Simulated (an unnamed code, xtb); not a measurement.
One start relaxed at several levels (xtb for GFN2-xTB, else the unnamed code in def2-TZVP; the unnamed code runs restricted): CH7FSi2 (intended: SMILES FC[SiH2][SiH3]), torsions set: F1-C2-Si3-Si4 = 0 deg, C2-Si3-Si4-H9 = -60 deg.

```xyz
11

F      1.6587    -0.6879     0.9071
C      0.6135    -0.0656     1.5621
Si    -0.7064     0.4023     0.3279
Si    -0.0711    -0.2302    -1.7175
H      0.9859     0.8482     2.0691
H      0.1850    -0.7580     2.3154
H     -0.9011     1.8594     0.3493
H     -1.9670    -0.2678     0.6797
H      1.1887     0.4434    -2.0654
H     -1.1114     0.1433    -2.6871
H      0.1253    -1.6872    -1.7407
```
Charge 0, spin multiplicity 1.

The start has about Cs symmetry, which a relaxation tends to keep; saddle points are then followed down their imaginary modes, and whether a run stops on one can hang on numerical noise. Bonds are judged by distance (1.2 times the sum of covalent radii, 1.32 for bridging hydrogen, 1.5 where pieces are held stiffly; atoms across a flat four-ring of two O, N, S or halogen bridges, and doubly bridged s-block atoms, are not joined).

```csv
level,first stationary point,lowering from it (kcal/mol),final structure,point group,C–F bonds (Å),C–Si bonds (Å),Si–Si bonds (Å),lowest mode (cm⁻¹),"rough cost (core-s, shared machine)"
GFN2-xTB,"first-order saddle, 66i cm⁻¹",0.6,same bonds,C1,1.384,1.923,2.314,25,-
PBE,"first-order saddle, 81i cm⁻¹",1.1,same bonds,C1,1.411,1.914,2.350,58,600
PBE0,"first-order saddle, 84i cm⁻¹",1.1,same bonds,C1,1.391,1.902,2.342,60,1000
```
